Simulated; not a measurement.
`B[SiH2]C(F)Cl` + `C[O][AlH][NH2]` → `B[O][AlH][NH2]` + `C[SiH2]C(F)Cl`  (redistribution)

Isolated molecules relaxed with PBE0-D4/def2-TZVP; ΔE leaves out vibrations. CCSD(T)/CBS is the MP2 limit (def2-TZVPP, def2-QZVPP) plus CCSD(T) − MP2 in def2-TZVPP, frozen cores. This one scheme is used for every species. One conformer a species, not always the lowest.

`B[SiH2]C(F)Cl`:

Z-matrix (Å, degrees):
```
Si
C 1 1.912
B 1 2.009 2 112.2
H 1 1.486 2 107.1 3 -125.0
H 1 1.492 2 106.7 3 118.0
Cl 2 1.780 1 110.5 3 178.2
F 2 1.373 1 110.1 3 57.8
H 2 1.092 1 113.7 3 -63.0
H 3 1.195 1 120.0 2 -166.3
H 3 1.195 1 122.3 2 16.0
```

`C[O][AlH][NH2]`:

Cartesian coordinates in Å:
```
C 0.070 1.253 1.517
O -0.103 0.694 0.251
Al 0.105 -0.847 -0.405
N -0.265 -1.054 -2.113
H -0.877 1.660 1.886
H 0.433 0.526 2.255
H 0.793 2.075 1.473
H 0.613 -2.056 0.475
H -0.177 -1.925 -2.610
H -0.591 -0.327 -2.729
```

`B[O][AlH][NH2]`:

```xyz
9

B     1.469    0.549    1.501
O     0.523    0.493    0.566
Al   -0.673    0.442   -0.622
N    -1.155   -1.130   -1.245
H     1.162    0.508    2.666
H     2.627    0.637    1.174
H    -1.317    1.780   -1.134
H    -0.777   -2.016   -0.954
H    -1.859   -1.263   -1.952
```

`C[SiH2]C(F)Cl`:

```xyz
11

C     1.015    1.132    0.410
Si   -0.157   -0.271    0.750
C    -0.942   -0.861   -0.889
F    -1.632    0.163   -1.488
Cl    0.342   -1.418   -1.996
H     1.825    0.808   -0.246
H     1.452    1.502    1.341
H     0.489    1.958   -0.073
H    -1.280    0.148    1.631
H     0.515   -1.454    1.345
H    -1.626   -1.706   -0.784
```

```json
{"level": "HF/def2-QZVPP", "ΔE (kJ/mol)": "-272.3"}
{"level": "CCSD/CBS(def2)", "ΔE (kJ/mol)": "-274.3"}
```

(1) What does CCSD(T)/CBS give? (An estimate is asked.)

Largest T1 diagnostic among the species: 0.013.

## Answers

(1) Computed: -275.2 kJ/mol. The listed levels differ from it by 2.9, 0.9 kJ/mol.

From PBE to PBE0 (25 % exact exchange), in def2-TZVPP and without D4, ΔE moves by −4.5 kJ/mol.

CCSD(T)/CBS has its own doubt, a few kJ/mol and more with outer-core shells, so smaller differences from it don't rank the levels.

Wall times of runs on species here (9 to 11 atoms): PBE0-D4/def2-TZVPP single point (4 runs), 2.6 to 5.5 s each on 2 to 4 threads; MP2/def2-QZVPP single point (3 runs), 18 to 20 s each on 2 to 4 threads; CCSD(T)/def2-QZVPP single point, 30 s on one NVIDIA H100 GPU, with 2 threads; PBE0-D4/def2-TZVP relaxation (4 runs), 20 to 83 s each on 2 to 4 threads; CCSD(T)/def2-TZVPP single point (4 runs), 11 s to 2.3 min each on 2 to 4 threads, plus one NVIDIA H100 GPU for one of the runs; PBE0-D4/def2-TZVP vibrational analysis, 1.9 min on 2 threads. They ran on Arm Neoverse V1 or Arm Neoverse V2 (where recorded). Some hosts and some GPUs were shared, so the times are rough. The program was a development build.
